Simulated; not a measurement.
Reactions of `C[N](C)[In]([Cl])[N](C)C`.

Calculated with an electronic-structure code (gas phase, PBE0-D4/def2-TZVP geometries, no zero-point term in ΔE). CCSD(T)/CBS adds triple-zeta CCSD(T) − MP2 to the extrapolated MP2 energy (def2 sets, frozen cores). This one scheme is used for every species, atoms too. For atomizations the MP2-based limit and the directly extrapolated one differ by several kJ/mol either way, and by 10 to 25 for some Ge, Se and Sn compounds, so smaller differences from it don't rank the levels. DFT in def2-TZVPP. Open shells (•) are unrestricted, without spin–orbit coupling. Spin–orbit coupling would lower the free atoms: a little for C, Cl; strongly for In. Elements past krypton have def2 core potentials. Bonds to Br, Ga, In are less sure, by a few kJ/mol each and by 10 to 20 or more in all where they break to atoms, as the def2 sets lack core-valence functions. Scalar relativity is left out up to krypton. One conformer a species, not always the lowest.

```
                                                                                            reaction  PBE0-D4 (kJ/mol)  CCSD(T)/CBS(def2) (kJ/mol)
                                  `C[N](C)[In]([Cl])[N](C)C` + H₂O → `C[N](C)[In]([OH])[Cl]` + `CNC`               -24                         -17
                                  `C[N](C)[In]([Cl])[N](C)C` + HCl → `C[N](C)[In]([Cl])[Cl]` + `CNC`              -118                        -107
`C[N](C)[In]([Cl])[N](C)C` + `O[SiH2][SiH](S)Cl` → `C[N](C)[In]([SH])[N](C)C` + `O[SiH2][SiH](Cl)Cl`                 4                           2
 `C[N](C)[In]([Cl])[N](C)C` + `[F][Ga]([SH])[Br]` → `C[N](C)[In]([SH])[Cl]` + `C[N](C)[Ga]([F])[Br]`               -47                         -45
                            `C[N](C)[In]([Cl])[N](C)C` + `OBO` → `C[N](C)[In]([OH])[Cl]` + `CN(C)BO`               -15                         -12
                                        `C[N](C)[In]([Cl])[N](C)C` → 4 C• + Cl• + 12 H• + In• + 2 N•              7205                        7192
              `C[N](C)[In]([Cl])[N](C)C` + `CN(C)[Si]O` → `C[N](C)[In]([OH])[Cl]` + `CN(C)[Si]N(C)C`                18                          23
```

Largest T1 diagnostic: 0.015, for In•.

Wall times of runs on species here (2 to 21 atoms): PBE0-D4/def2-TZVPP single point (16 runs), 0.2 to 15 s each on 2 to 4 threads, plus one NVIDIA H100 GPU for 7 of the runs; PBE0-D4/def2-TZVP vibrational analysis (9 runs), 0.8 s to 2.4 min each on 2 to 4 threads, plus one NVIDIA H100 GPU for 2 of the runs. They ran on various AMD EPYC, Arm Neoverse and Intel Xeon processors (where recorded). Some hosts and some GPUs were shared, so the times are rough. The program was a development build.
